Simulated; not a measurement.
Compare A (`[AlH2][CH]1O[SiH2]1`) with its isomer B (`[CH2]1O[SiH2][AlH]1`).

Computed with an electronic-structure code on PBE0-D4/def2-TZVP structures; ΔE is electronic, products minus reactants. CCSD(T)/CBS adds triple-zeta CCSD(T) − MP2 to the extrapolated MP2 energy (def2 sets, frozen cores). DFT in def2-TZVPP.

(1) Which is lower in electronic energy at CCSD(T)/CBS, and by how much? (Estimate.)

(2) Give E(B) − E(A) in kcal/mol with CCSD(T)/def2-TZVPP, r2SCAN-D4, B2PLYP, PBE-D4, CCSD(T)/def2-SVP, BLYP-D4, HF/def2-TZVPP. (Estimate.)

(3) Does the order hold for the free energy at 298.15 K (harmonic terms from PBE0-D4)? (Best estimate.)

Largest T1 diagnostic: 0.014.

Answers

(1) The calculation gave: B, by 13.3 kcal/mol.

(2) The program gave: CCSD(T)/def2-TZVPP -13.3, r2SCAN-D4 -12.8, B2PLYP -13.0, PBE-D4 -14.7, CCSD(T)/def2-SVP -14.6, BLYP-D4 -12.4, HF/def2-TZVPP -14.8. None reverses the order clearly.

(3) Computed: Yes: G(B) − G(A) = -10.3 kcal/mol.

In def2-TZVPP, CCSD(T) changes the Hartree–Fock value by +1.5 kcal/mol (the triples alone add +0.6 kcal/mol) and MP2 changes it by +3.0 kcal/mol. From PBE to PBE0 (25 % exact exchange), in def2-TZVPP and without D4, E(B) − E(A) moves by −1.2 kcal/mol.

Wall-clock times of runs on species here (9 atoms): BLYP-D4/def2-TZVPP single point (2 runs), 2.8 to 2.9 s each; PBE-D4/def2-TZVPP single point (2 runs), 3.4 to 3.6 s each; PBE0-D4/def2-TZVP relaxation (2 runs), 36 to 43 s each; PBE0-D4/def2-TZVP vibrational analysis (2 runs), 2.5 to 2.7 min each. They ran on 2 threads of Arm Neoverse V1. The hosts were shared, and the program was a development build.
